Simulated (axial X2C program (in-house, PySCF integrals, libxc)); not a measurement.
Working with the constants of BeAt⁺

A bond curve at the CCSD(T) level, with spin–orbit coupling, was computed with an axial X2C code built on PySCF integrals (basis At dyall-cv3z [12s14p10d5f1g], Be dyall-cv3z [8s8p3d1f] (cores contracted in-house)) for the state Ω = 0 (closed shell). Its fit gives Re = 2.2127 Å, ωe = 596.4 cm⁻¹, ωexe = 5.15 cm⁻¹ and αe = 3.850e-03 cm⁻¹; the masses are 209.9871 and 9.0122 u. Two-component means X2C with spin–orbit coupling and atomic mean-field Coulomb and Gaunt terms.

Correlated methods: 8 electrons correlated (number of frozen shells: At 5 s, 4 p, 3 d, 1 f; Be 1 s), 212 virtual spin orbitals or spinors in MP2, 90 natural virtuals in coupled cluster.

Find the reduced mass, Be and the force constant.

From the CCSD(T) values: μ = 8.6413 u. Be = 16.8576/(μ Re²) = 0.3984 cm⁻¹. k = 5.8918×10⁻⁷ μ ωe² = 1.81 mdyn/Å.

Estimate De from a Morse curve and compare with the computed well depth of 2.468 eV to At+ + Be.

De(Morse) = ωe²/(4ωexe) = 2.141 eV against 2.468 eV computed, a ratio of 0.87. For De the Morse form works well here.

Give B0, the J = 1←0 line in GHz and the most populated J at 300 K (kT = 208.5 cm⁻¹).

B0 = Be − αe/2 = 0.3965 cm⁻¹; 2B0 = 23.77 GHz; J(max) ≈ √(kT/2B0) − 1/2 = 15.7, so J = 16.

A Morse curve ties αe to the other constants (Pekeris). How well does that hold?

αe(Morse) = 6Be²/ωe × (√(ωexe/Be) − 1) = 4.145e-03 cm⁻¹; the CCSD(T) curve gives 3.850e-03 cm⁻¹, a ratio of 1.08.

Where do the fundamental and the first overtone lie?

ν(1←0) = ωe − 2ωexe = 586.1 cm⁻¹; ν(2←0) = 2ωe − 6ωexe = 1161.9 cm⁻¹.

Occupations by symmetry block were frozen at the best pattern of an incomplete PBE0 search. Dissociation energies refer to the lowest single-determinant-based atoms at the same level and basis. Coupled cluster ran in a truncated set of natural virtual spinors; the MP2 energy of the rest was added. (T) has no such correction and the atoms are truncated less, which lowers De at CCSD(T) by a hundredth of an eV or more. With the outer-core shells frozen, correlated bond lengths of heavy atoms tend to come out a few hundredths of an ångström too long.

Cost: the run behind this (2 atoms in its input) took 20 s of wall time on one thread of Arm Neoverse V1. The host was shared with other jobs, which can slow a run.
